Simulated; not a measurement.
Reactions of CH6FNOSi, SMILES `NC(F)[SiH2]O`.

Isolated molecules relaxed with PBE0-D4/def2-TZVP; ΔE leaves out vibrations. CCSD(T)/CBS adds triple-zeta CCSD(T) − MP2 to the extrapolated MP2 energy (def2 sets, frozen cores). This one scheme is used for every species. Functionals use def2-TZVPP. B3LYP here is the variant with VWN-RPA as its local correlation; programs differ in this. For Br, Ge outer-core shells are correlated without core-valence functions, which leaves a few kJ/mol of doubt a bond. Scalar relativity is left out up to krypton. One conformer a species, not always the lowest.

```json
{"reaction": "`NC(F)[SiH2]O` + HBr → `O[SiH2]C(F)Br` + NH₃", "B3LYP-D4 (eV)": "0.14", "CCSD(T)/CBS(def2) (eV)": "0.09"}
{"reaction": "`NC(F)[SiH2]O` + `[NH2][ZnH]` → `O[SiH2][NH][ZnH]` + `NCF`", "B3LYP-D4 (eV)": "-1.14", "CCSD(T)/CBS(def2) (eV)": "-1.21"}
{"reaction": "`NC(F)[SiH2]O` + HCl → `O[SiH2]C(F)Cl` + NH₃", "B3LYP-D4 (eV)": "0.16", "CCSD(T)/CBS(def2) (eV)": "0.12"}
{"reaction": "`NC(F)[SiH2]O` + `N[SiH](O)O` → `O[SiH2]N[SiH](O)O` + `NCF`", "B3LYP-D4 (eV)": "-1.10", "CCSD(T)/CBS(def2) (eV)": "-1.11"}
{"reaction": "`NC(F)[SiH2]O` + CH₃SH → `CS[SiH2]O` + `NCF`", "B3LYP-D4 (eV)": "-0.96", "CCSD(T)/CBS(def2) (eV)": "-0.99"}
{"reaction": "`NC(F)[SiH2]O` + CH₃OH → `NC(F)CO` + silanol", "B3LYP-D4 (eV)": "-0.12", "CCSD(T)/CBS(def2) (eV)": "-0.18"}
{"reaction": "`NC(F)[SiH2]O` + `[SH][GeH3]` → `O[SiH2][S][GeH3]` + `NCF`", "B3LYP-D4 (eV)": "-0.98", "CCSD(T)/CBS(def2) (eV)": "-1.04"}
{"reaction": "`NC(F)[SiH2]O` + H₂S → `O[SiH2]S` + `NCF`", "B3LYP-D4 (eV)": "-0.94", "CCSD(T)/CBS(def2) (eV)": "-0.97"}
```

Largest T1 diagnostic: 0.016, for `[NH2][ZnH]`.

Wall-clock times of runs on species here (2 to 13 atoms): PBE0-D4/def2-TZVPP single point (20 runs), 0.2 to 4.9 s each on 2 to 4 threads, plus one NVIDIA H100 GPU for one of the runs; PBE0-D4/def2-TZVP vibrational analysis (15 runs), 1.5 s to 3 min each on 2 to 4 threads, plus one NVIDIA H100 GPU for one of the runs. They ran on various AMD EPYC, Arm Neoverse and Intel Xeon processors (where recorded). Some hosts and some GPUs were shared with other jobs. The program was a development build.
